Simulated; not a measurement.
The gradient vanishes at this geometry of GeBr2.

```xyz
3

Ge     0.0000     0.0000    -0.9949
Br     1.8379     0.0000     0.4974
Br    -1.8379     0.0000     0.4974
```
Charge 0, spin multiplicity 1.

Question: Minimum or saddle, according to PBE/def2-TZVP, restricted as run?

Answer: Minimum. Modes (cm⁻¹): 94, 271, 278.
